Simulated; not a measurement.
Pd+, configuration [Kr] 4d9. Calculated with a radial shooting solver on a logarithmic mesh with Libxc functionals: scalar-relativistic Kohn-Sham, PBE, spin-polarised, spherical densities, point nucleus; open shells are filled with parallel spins first (spin-orbit coupling, left out, can overturn this in heavy ions).

Radial electron density D(r) = 4 pi r^2 rho(r):

| r (bohr) | D(r) (e/bohr) | spin D(r) |
|---|---|---|
| 0.001623 | 2.710 | -0.0000151 |
| 0.00213 | 4.317 | -0.0000240 |
| 0.002796 | 6.776 | -0.0000376 |
| 0.003641 | 10.31 | -0.0000570 |
| 0.004779 | 15.49 | -0.0000853 |
| 0.006273 | 22.54 | -0.000123 |
| 0.008168 | 31.14 | -0.000169 |
| 0.01072 | 41.16 | -0.000223 |
| 0.01407 | 50.72 | -0.000275 |
| 0.01832 | 57.16 | -0.000316 |
| 0.02405 | 58.57 | -0.000337 |
| 0.03157 | 54.82 | -0.000284 |
| 0.04111 | 50.61 | 0.000126 |
| 0.05396 | 52.82 | 0.00214 |
| 0.07083 | 63.79 | 0.00947 |
| 0.09223 | 73.48 | 0.0292 |
| 0.1211 | 69.06 | 0.0723 |
| 0.1589 | 53.94 | 0.138 |
| 0.2069 | 49.35 | 0.190 |
| 0.2716 | 57.67 | 0.170 |
| 0.3536 | 53.98 | 0.0625 |
| 0.4642 | 31.76 | -0.00194 |
| 0.6093 | 16.52 | 0.177 |
| 0.7933 | 16.59 | 0.552 |
| 1.041 | 16.25 | 0.799 |
| 1.367 | 10.25 | 0.692 |
| 1.78 | 4.718 | 0.406 |
| 2.336 | 1.696 | 0.160 |
| 3.066 | 0.4753 | 0.0406 |
| 3.993 | 0.09563 | 0.00619 |
| 5.241 | 0.01027 | 0.000342 |

D(r) has 4 maxima, at r = 0.0224, 0.0991, 0.299, 0.902 bohr, and minima at 0.0442, 0.194, 0.676 bohr, inside which lie 2.00, 11.16, 29.01 electrons.

The calculation behind this took 0.18 s of wall time on one thread (processor not recorded).
